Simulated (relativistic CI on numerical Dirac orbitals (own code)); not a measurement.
Line list: Electric-dipole lines, Es XLVI

Computed by Dirac-Coulomb-Breit CI, orbitals from a KLI potential per configuration, model QED, unscaled Slater integrals (own radial code, finite nucleus).

Configuration list (outside the closed core [Ar] 3d10 4p6): 4s²4d¹⁰4f⁸, 4s²4d⁹4f⁹, 4s²4d⁸4f¹⁰, 4s²4d¹⁰4f⁷5s, 4s²4d¹⁰4f⁶5s², 4s4d¹⁰4f⁹, 4s²4d¹⁰4f⁷6s, 4d¹⁰4f¹⁰, 4s²4d¹⁰4f⁷7s, 4s4d¹⁰4f⁷5s². Levels of other configurations are missing.

| λ vac (nm) | Lower | Upper | A (s⁻¹) | gf | Branching (%) |
| --- | --- | --- | --- | --- | --- |
| 3.0444 | 4s²4d¹⁰4f⁸ ³F4 [2] | 4s²4d⁹4f⁹ ³G°5 [392] | 1.50e+12 | 2.29e+00 | 96.0 |
| 3.0536 | 4s²4d¹⁰4f⁸ ⁵G6 [1] | 4s²4d⁹4f⁹ ⁵H°7 [372] | 3.96e+10 | 8.31e-02 | 14.7 |
| 3.0553 | 4s²4d¹⁰4f⁸ ³F4 [2] | 4s²4d⁹4f⁹ ³G°5 [385] | 2.66e+11 | 4.10e-01 | 65.3 |
| 3.0619 | 4s²4d¹⁰4f⁸ ³F4 [2] | 4s²4d¹⁰4f⁷5s ³G°5 [378] | 5.98e+10 | 9.24e-02 | 87.5 |
| 3.0635 | 4s²4d¹⁰4f⁸ ³F4 [2] | 4s²4d⁹4f⁹ ³G°5 [374] | 5.51e+11 | 8.53e-01 | 89.9 |
| 3.1009 | 4s²4d¹⁰4f⁸ ⁵G6 [1] | 4s²4d⁹4f⁹ ⁵H°7 [334] | 1.15e+12 | 2.48e+00 | 96.3 |
| 3.1103 | 4s²4d¹⁰4f⁸ ⁵G6 [1] | 4s²4d⁹4f⁹ ⁷G°7 [331] | 1.06e+11 | 2.31e-01 | 54.1 |
| 3.1186 | 4s²4d¹⁰4f⁸ ⁵G6 [1] | 4s²4d⁹4f⁹ ⁷H°7 [326] | 2.16e+10 | 4.73e-02 | 42.8 |
| 3.1630 | 4s²4d¹⁰4f⁸ ⁷F3 [7] | 4s²4d⁹4f⁹ ⁵D°4 [390] | 6.19e+10 | 8.36e-02 | 61.0 |
| 3.1794 | 4s²4d¹⁰4f⁸ ⁷F6 [6] | 4s²4d⁹4f⁹ ⁵H°7 [372] | 1.45e+11 | 3.31e-01 | 53.8 |
| 3.1806 | 4s²4d¹⁰4f⁸ ⁷F5 [5] | 4s²4d⁹4f⁹ ⁵G°6 [363] | 3.72e+10 | 7.34e-02 | 42.5 |
| 3.1870 | 4s²4d¹⁰4f⁸ ³F4 [2] | 4s²4d⁹4f⁹ ³G°5 [312] | 1.34e+11 | 2.24e-01 | 92.6 |
| 3.1937 | 4s²4d¹⁰4f⁸ ⁷F5 [5] | 4s²4d⁹4f⁹ ⁷F°6 [351] | 1.79e+11 | 3.56e-01 | 69.5 |
| 3.1941 | 4s²4d¹⁰4f⁸ ⁵G6 [1] | 4s²4d⁹4f⁹ ⁵H°7 [310] | 4.83e+11 | 1.11e+00 | 98.0 |
| 3.1979 | 4s²4d¹⁰4f⁸ ⁵D4 [9] | 4s²4d⁹4f⁹ ³G°5 [385] | 8.15e+10 | 1.37e-01 | 20.0 |
| 3.1984 | 4s²4d¹⁰4f⁸ ⁷F6 [6] | 4s²4d⁹4f⁹ ³I°7 [358] | 1.62e+11 | 3.72e-01 | 84.9 |
| 3.2021 | 4s²4d¹⁰4f⁸ ⁷F5 [5] | 4s²4d⁹4f⁹ ⁵H°6 [346] | 2.36e+11 | 4.72e-01 | 85.0 |
| 3.2032 | 4s²4d¹⁰4f⁸ ⁷F6 [6] | 4s²4d⁹4f⁹ ⁵I°7 [352] | 1.21e+11 | 2.80e-01 | 72.1 |
| 3.2166 | 4s²4d¹⁰4f⁸ ³I7 [11] | 4s²4d⁹4f⁹ ³K°8 [379] | 1.93e+11 | 5.09e-01 | 69.3 |
| 3.2230 | 4s²4d¹⁰4f⁸ ³I7 [11] | 4s²4d⁹4f⁹ ⁵I°8 [373] | 1.89e+11 | 5.01e-01 | 84.8 |
| 3.2286 | 4s²4d¹⁰4f⁸ ³P2 [3] | 4s²4d⁹4f⁹ ³P°2 [313] | 7.08e+10 | 5.53e-02 | 82.6 |
| 3.2307 | 4s²4d¹⁰4f⁸ ⁷F6 [6] | 4s²4d⁹4f⁹ ⁵H°7 [334] | 3.62e+10 | 8.49e-02 | 3.0 |
| 3.2339 | 4s²4d¹⁰4f⁸ ³L9 [14] | 4s²4d⁹4f⁹ ³M°10 [387] | 2.12e+11 | 6.97e-01 | 93.5 |
| 3.2342 | 4s²4d¹⁰4f⁸ ³K8 [12] | 4s²4d⁹4f⁹ ³K°8 [379] | 3.57e+10 | 9.51e-02 | 12.8 |
| 3.2372 | 4s²4d¹⁰4f⁸ ³I7 [11] | 4s²4d⁹4f⁹ ³K°8 [362] | 1.26e+11 | 3.37e-01 | 77.5 |
| 3.2408 | 4s²4d¹⁰4f⁸ ⁷F6 [6] | 4s²4d⁹4f⁹ ⁷G°7 [331] | 6.70e+10 | 1.58e-01 | 34.1 |
| 3.2468 | 4s²4d¹⁰4f⁸ ³K8 [12] | 4s²4d⁹4f⁹ ³L°9 [369] | 1.37e+11 | 4.12e-01 | 67.8 |
| 3.2481 | 4s²4d¹⁰4f⁸ ⁵G6 [1] | 4s²4d⁹4f⁹ ⁵H°7 [301] | 2.39e+10 | 5.68e-02 | 71.6 |
| 3.2547 | 4s²4d¹⁰4f⁸ ³M10 [10] | 4s²4d⁹4f⁹ ⁵M°11 [345] | 1.47e+11 | 5.39e-01 | 90.4 |
| 3.2743 | 4s²4d¹⁰4f⁸ ³P2 [3] | 4s²4d⁹4f⁹ ³D°3 [308] | 1.09e+11 | 1.22e-01 | 78.1 |

Terms are leading LS components. Brackets give the number of a level in order of energy, since labels repeat. The list gives strong lines, with weight on those to low levels, without lines whose two gauges differ by over a factor of 2.5, among the lowest 400 of 9810 levels, so that lines to higher ones, which can be the strongest, are missing. Levels whose partners in the same complex of configurations lie outside the list can be far off, and so can their lines. Rates are taken at the computed energies, electric ones in the length gauge.

At this charge energies of transitions that change n are usually good to better than 1 %, and those within a shell (Δn = 0) to a few per cent.

LS names give the leading component of a level, which can be under half, so a name can repeat, a term be missing and a line seem to break the LS rules.

The calculation behind this took 23 s of wall time on one thread (processor not recorded).
